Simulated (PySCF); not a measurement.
Choosing a molecule for a target property.

Each SMILES stands for a single optimised conformer of the isolated species, non-relativistic unless stated; the electronic structure was computed with PySCF and density fitting.

Dipoles, sizes and rotational constants follow the conformer. The torsions of the flexible species, by atom-mapped SMILES:
- `[CH2:1]=[CH:2][c:3]1[cH:4][cH:5][o:6][c:7]1[C:8](=[O:9])[F:10]`: C1–C2–C3–C4 0°, O6–C7–C8–O9 180°
- `[CH3:1][O:2][CH2:3][CH2:4][CH2:5][CH2:6][Cl:7]`: C1–O2–C3–C4 180°, O2–C3–C4–C5 64°, C3–C4–C5–C6 -178°, C4–C5–C6–Cl7 -66°
- `[CH:1]#[C:2][C:3]#[C:4][C@H:5]([CH3:6])[CH2:7][CH3:8]`: C4–C5–C7–C8 -64°
- `[CH3:1][N:2]([CH3:3])[C:4](=[O:5])[CH2:6][O:7][CH:8]=[O:9]`: C1–N2–C4–O5 -4°, N2–C4–C6–O7 -173°, C4–C6–O7–C8 71°, C6–O7–C8–O9 8°
- `[CH3:1][C:2](=[O:3])[C@H:4]1[CH2:5][CH2:6][O:7]1`: C1–C2–C4–C5 -115°
- `[CH:1]#[C:2][C@H:3]([C:4]#[C:5][CH3:6])[CH2:7][CH3:8]`: C2–C3–C7–C8 -63°

The conformers of `[H]/N=C\[C@H]1C=NCC1`, `C#C[C@@H]1C=CCCC1` and `C#CC1=CCCCC1` aren't listed.

Task: Wanted: smallest rotational constant below 0.8 GHz (GFN2-xTB) and static isotropic polarisability above 90 au (PBE0/def2-SVPD), at GFN2-xTB geometries. Which candidate meets both?
A. `CN(C)C(=O)COC=O`
B. `C=Cc1ccoc1C(=O)F`
C. `C#CC#C[C@H](C)CC`
D. `O(C)CCCCCl`

Result: B. Computed values:
| species | smallest rotational constant | static isotropic polarisability |
| --- | --- | --- |
| O(C)CCCCCl | 0.666 GHz | 81.9 au |
| C=Cc1ccoc1C(=O)F | 0.755 GHz | 93.2 au |
| C#CC#C[C@H](C)CC | 0.813 GHz | 101.4 au |
| CN(C)C(=O)COC=O | 0.955 GHz | 78.6 au |

Task: Wanted: lowest triplet excitation (Tamm–Dancoff) above 4.4 eV (TDA PBE0/def2-SVPD) and dipole moment below 1.4 D (PBE0/def2-SVPD), at GFN2-xTB geometries. Which candidate meets both?
A. `C#C[C@H](C#CC)CC`
B. `C1C[C@@H](O1)C(=O)C`
C. `C=Cc1ccoc1C(=O)F`
D. `COCCCCCl`
E. `CN(C)C(=O)COC=O`

Result: A. Computed values:
```
            species  lowest triplet excitation (Tamm–Dancoff)  dipole moment
   C=Cc1ccoc1C(=O)F                                   2.82 eV         4.72 D
C1C[C@@H](O1)C(=O)C                                   3.74 eV         2.30 D
    CN(C)C(=O)COC=O                                   5.12 eV         4.56 D
   C#C[C@H](C#CC)CC                                   5.36 eV         0.78 D
           COCCCCCl                                   6.71 eV         2.10 D
```

Task: Wanted: HOMO–LUMO gap below 6.3 eV (PBE0/def2-SVPD) and lowest singlet excitation below 5.2 eV (TDDFT PBE0/def2-SVPD), at GFN2-xTB geometries. Which candidate meets both?
A. `C#CC1=CCCCC1`
B. `COCCCCCl`
C. `CC(=O)[C@H]1CCO1`
D. `C=Cc1ccoc1C(=O)F`
E. `[H]/N=C\[C@H]1C=NCC1`
F. `C#CC#C[C@H](C)CC`
G. `C#C[C@@H]1C=CCCC1`

Result: D. Computed values:
| species | HOMO–LUMO gap | lowest singlet excitation |
| --- | --- | --- |
| C=Cc1ccoc1C(=O)F | 5.02 eV | 4.67 eV |
| C#CC1=CCCCC1 | 6.12 eV | 5.56 eV |
| CC(=O)[C@H]1CCO1 | 6.38 eV | 4.30 eV |
| [H]/N=C\[C@H]1C=NCC1 | 6.56 eV | 4.89 eV |
| C#CC#C[C@H](C)CC | 6.66 eV | 4.77 eV |
| C#C[C@@H]1C=CCCC1 | 7.42 eV | 6.39 eV |
| COCCCCCl | 8.23 eV | 7.05 eV |

Run times: 9 timed runs behind this (TDDFT PBE0/def2-SVPD; inputs of 15 to 18 atoms) took 19 to 79 s of wall time each (median 55 s), on one thread of various Arm Neoverse and Intel Xeon processors (where recorded). Some hosts were shared with other jobs.
